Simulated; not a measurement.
Start from `F[SiH2][SiH](F)S` and change one atom or group to get `C[SiH](F)[SiH2]F`.

PBE0-D4/def2-TZVP geometries, multiplicity 1. Each molecule was computed in one conformer, which needn't be the lowest.

```csv
property,`F[SiH2][SiH](F)S`
HOMO–LUMO gap (PBE/def2-TZVPP) / eV,4.79
HOMO–LUMO gap (PBE0/def2-TZVPP) / eV,6.83
HOMO energy (B3LYP/def2-TZVPP) / eV,-7.73
size of the dipole moment (PBE/def2-TZVPP) / D,1.27
"ideal-gas entropy at 298 K and 1 bar (rigid rotor, harmonic PBE0-D4/def2-TZVP) / J/(mol·K)",373
HOMO energy (PBE0/def2-TZVPP) / eV,-7.98
```

Task: What does the change do to each property? (Best estimate.)

Result: the program gave:
| property | `C[SiH](F)[SiH2]F` | shift |
| --- | --- | --- |
| HOMO–LUMO gap (PBE/def2-TZVPP) / eV | 5.01 | 0.22 |
| HOMO–LUMO gap (PBE0/def2-TZVPP) / eV | 7.13 | 0.30 |
| HOMO energy (B3LYP/def2-TZVPP) / eV | -7.93 | -0.20 |
| size of the dipole moment (PBE/def2-TZVPP) / D | 1.02 | -0.25 |
| ideal-gas entropy at 298 K and 1 bar (rigid rotor, harmonic PBE0-D4/def2-TZVP) / J/(mol·K) | 373 | 0 |
| HOMO energy (PBE0/def2-TZVPP) / eV | -8.11 | -0.13 |

With PBE0 the HOMO falls by 0.13 eV and the LUMO rises by 0.18 eV, so the gap widens by about 0.31 eV. PBE moves the HOMO by -0.09 eV and ωB97M-V by -0.08 eV. The zero-point energy changes by 69.4 kJ/mol with +6 modes. Dipoles are sizes alone; their direction can turn. Modes under 60 cm⁻¹, often nearly free rotors, make the harmonic entropy too high.

B3LYP here is the variant with VWN-RPA as its local correlation; programs differ in this.

Positive LUMOs are unbound, so they and the gaps depend on the basis.

Wall-clock times of runs on species here (9 to 11 atoms): PBE0-D4/def2-TZVPP single point (2 runs), 2.9 to 3.4 s each; B97M-V/def2-TZVPP single point (2 runs), 9 to 9.5 s each; wB97M-V/def2-TZVPP single point (2 runs), 12 s each; PBE0-D4/def2-TZVP relaxation (2 runs), 21 to 38 s each; PBE0-D4/def2-TZVP vibrational analysis (2 runs), 2.1 to 2.2 min each. They ran on 4 threads of Arm Neoverse V1. The hosts were shared, so the times are rough. The program was a development build.
